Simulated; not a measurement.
All-electron atom: No3+ in [Rn] 5f12 6f1 (not the ground configuration). Method: Dirac Kohn-Sham, PW91, spin-unpolarised, spherical densities, point nucleus; open shells are shared between the two j in proportion to 2j + 1; computed with a radial shooting solver on a logarithmic mesh with Libxc functionals.

X-ray form factor f0, the Fourier transform of the density (f0(0) = 99):

sin(theta)/lambda (1/angstrom),f0 (electrons)
0.05,97.869
0.1,95.078
0.15,91.414
0.2,87.165
0.25,82.557
0.3,77.877
0.4,69.167
0.5,61.856
0.6,55.883
0.8,46.798
1,40.158
1.25,33.877
1.5,28.857
2,21.154

Timing: the run behind this took 0.32 s of wall time on one thread (processor not recorded).
